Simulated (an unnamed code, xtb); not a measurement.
Final energies of C2H8Cl2Si2, multiplicity 1 in kcal/mol relative to the start "C[Si@H](Cl)C[SiH2]Cl", each level at its own relaxed geometry (xtb for GFN2-xTB, else the unnamed code in def2-TZVP; the unnamed code runs restricted). These are local relaxations, not a global search.

Each isomer stands in the conformation that its start led to.

The structure taken as zero, at PBE0/def2-TZVP:

```xyz
14

Si     1.9962    -0.3026    -0.0862
C     -1.7810    -0.9867     0.2837
Cl    -2.2890     2.1223    -0.2280
Si    -0.9642     0.6762     0.4275
C      0.5919     0.8039    -0.5969
Cl     3.6188    -0.0078    -1.3210
H      2.4352    -0.0055     1.2982
H      1.6213    -1.7337    -0.1932
H     -2.0154    -1.2173    -0.7581
H     -2.7109    -1.0078     0.8555
H     -1.1247    -1.7721     0.6691
H     -0.6628     0.9985     1.8451
H      0.3408     0.5920    -1.6422
H      0.9439     1.8405    -0.5537
```
Charge 0, spin multiplicity 1.

Some of these ends are very flat (a mode under 20 cm⁻¹), so their symmetry is not resolved and earns no star.

| start | ends at PBE0 as | GFN2-xTB | PBE | PBE0 |
|---|---|---|---|---|
| C[SiH2][Si@H](Cl)CCl | same bonds (C1) | 37.9 | 41.7 | 44.1 |
| ClCC[SiH2][SiH2]Cl | same bonds (C1) | 31.8 | 50.7 | 53.0 |
| C[SiH2][Si](C)(Cl)Cl | same bonds (C1) | 8.0 | -1.2 | 0.2 |
| C[Si@H](Cl)C[SiH2]Cl | same bonds (C1) | 0.0 | 0.0 | 0.0 |
| CC[Si]([SiH3])(Cl)Cl | same bonds (C1) | 4.8 | 10.7 | 12.2 |
| C[SiH2]C([SiH3])(Cl)Cl | same bonds (C1) | 59.5 | 82.8 | 86.8 |
| C[C@@H]([SiH3])[SiH](Cl)Cl | same bonds (C1) | 0.5 | 14.4 | 14.8 |
